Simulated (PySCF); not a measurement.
Species: C₂H₃FSe.
Atom-mapped SMILES: `[F:1][CH2:2][CH:3]=[Se:4]` (hydrogens: H5, H6 on C2; H7 on C3)

Computed by this run: PBE0-D3(BJ)/def2-SVP geometry optimisation, gas phase in PySCF; density fitting, grid level 1; the optimiser is geomeTRIC in internal coordinates, started from a GFN2-xTB structure with every atom displaced at random (about 0.01 Å).

The end geometry, which sets the zero of energy:
```
atom  x, y, z in Å
F1     -1.0135   -1.2953    0.3682
C2     -0.6646   -0.0391    0.0071
C3      0.8008    0.1903   -0.0618
Se4     2.0497   -0.9960    0.2304
H5     -1.1017    0.6883    0.7209
H6     -1.0996    0.1970   -0.9859
H7      1.0650    1.2256   -0.3290
```

Question: These geometries come from the run, each turned onto the end geometry. Order them by energy, lowest first.
A.
```
atom  x, y, z in Å
F1     -1.0082   -1.2861    0.3724
C2     -0.6488   -0.0374    0.0181
C3      0.8137    0.2090   -0.0443
Se4     2.0206   -1.0178    0.2097
H5     -1.1277    0.6812    0.7175
H6     -1.0808    0.1761   -0.9868
H7      1.0673    1.2460   -0.3368
```
B.
```
atom  x, y, z in Å
F1     -1.0250   -1.2931    0.3741
C2     -0.6667   -0.0396    0.0081
C3      0.7994    0.1784   -0.0628
Se4     2.0687   -0.9900    0.2225
H5     -1.1007    0.6964    0.7147
H6     -1.0928    0.1992   -0.9887
H7      1.0531    1.2196   -0.3180
```
C.
```
atom  x, y, z in Å
F1     -0.9675   -1.3046    0.3597
C2     -0.6699   -0.0011   -0.0022
C3      0.7854    0.2117   -0.0750
Se4     2.0423   -1.0178    0.2560
H5     -1.1217    0.6676    0.7327
H6     -1.1321    0.1990   -0.9792
H7      1.0995    1.2161   -0.3421
```

Answer: B (0.002 eV), A (0.018 eV), C (0.072 eV).

In the order of the answer:

```
step  E above end (eV)  largest force (eV/Å)  rms force component (eV/Å)  rms distance from end (Å)  rms bond change (Å)  bond most changed (Å)
   3             0.002                  0.14                       0.055                      0.013                0.001          C3=Se4 +0.001
   1             0.018                  0.60                       0.204                      0.027                0.005          C3=Se4 -0.008
   0             0.072                  1.78                       0.658                      0.037                0.025          C3=Se4 +0.042
```

What follows is the cost of the whole optimisation. The run took 28 s of wall time on one thread, Arm Neoverse N1 (aarch64), no GPU, shared host with 64 logical CPUs at a one-minute load of 56, and the process peaked at 0.37 GiB of memory.
